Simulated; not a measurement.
Bh+, configuration [Rn] 5f12 6d6 7s2 (not the ground configuration).

Calculated with a radial shooting solver on a logarithmic mesh with Libxc functionals: scalar-relativistic Kohn-Sham, PBE, spin-polarised, spherical densities, point nucleus; open shells are filled with parallel spins first (spin-orbit coupling, left out, can overturn this in heavy ions).

Energy parts (hartree):
| part | energy |
|---|---|
| total | -41566.2114 |
| kinetic | 53654.3537 |
| electron-nucleus | -109512.6059 |
| Hartree | 14917.2866 |
| exchange-correlation | -625.2458 |

Orbitals (lengths in bohr, moments of r in powers of bohr):
orbital  occ.  eigenvalue (hartree)   <1/r>       <r^4>      <r>
1s down     1             -6277.495   169.8   8.163e-08  0.01062
1s up       1             -6277.495   169.8   8.163e-08  0.01062
2s up       1             -1250.606   39.96  0.00001027  0.04463
2s down     1             -1250.601   39.96  0.00001027  0.04463
2p up       3             -963.9697   29.46  0.00001161  0.04412
2p down     3             -963.9647   29.46  0.00001161  0.04412
3s up       1             -331.2070   14.35   0.0003642   0.1161
3s down     1             -331.1889   14.35   0.0003642   0.1161
3p up       3             -254.3155   11.50   0.0005121   0.1247
3p down     3             -254.2956   11.50   0.0005121   0.1247
3d up       5             -204.0929   10.43   0.0004077   0.1146
3d down     5             -204.0750   10.43   0.0004077   0.1146
4s up       1             -92.60033   6.274    0.006888   0.2482
4s down     1             -92.58595   6.273    0.006888   0.2482
4p up       3             -67.72128   5.191     0.01076   0.2757
4p down     3             -67.70948   5.191     0.01076   0.2757
4d up       5             -48.58559   4.662     0.01311   0.2847
4d down     5             -48.57188   4.662     0.01310   0.2846
4f up       7             -30.14915   4.314     0.01238   0.2719
4f down     7             -30.12957   4.314     0.01237   0.2719
5s up       1             -23.42519   2.944      0.1038   0.4948
5s down     1             -23.37113   2.947      0.1037   0.4945
5p up       3             -15.27353   2.439      0.1847   0.5682
5p down     3             -15.21000   2.440      0.1845   0.5680
5d up       5              -8.44687   2.076      0.3265   0.6449
5d down     5              -8.37932   2.077      0.3257   0.6446
6s up       1              -4.30869   1.315       1.976    1.031
6s down     1              -4.23011   1.319       1.954    1.028
6p up       3              -2.20021   1.015       5.049    1.288
5f up       7              -2.14284   1.618      0.9947   0.8041
6p down     3              -2.10616   1.020       5.020    1.285
5f down     5              -2.06920   1.622      0.9802   0.8019
7s up       1              -0.61219  0.4983       78.53    2.546
6d up       5              -0.60052  0.6819       28.02    1.881
7s down     1              -0.54442  0.4787       92.97    2.639
6d down     1              -0.50639  0.6686       33.40    1.933

The highest occupied level is 6d down at -13.780 eV. Spin moment in Bohr magnetons: 6. Summed over all electrons, <r^2> = 72.92 bohr^2, which gives a Langevin (diamagnetic) susceptibility term of -57.8 x 10^-6 cm^3/mol. The density falls to 0.001 e/bohr^3 at r = 4.28 bohr.

The calculation behind this took 0.52 s (wall time) on one thread (processor not recorded).
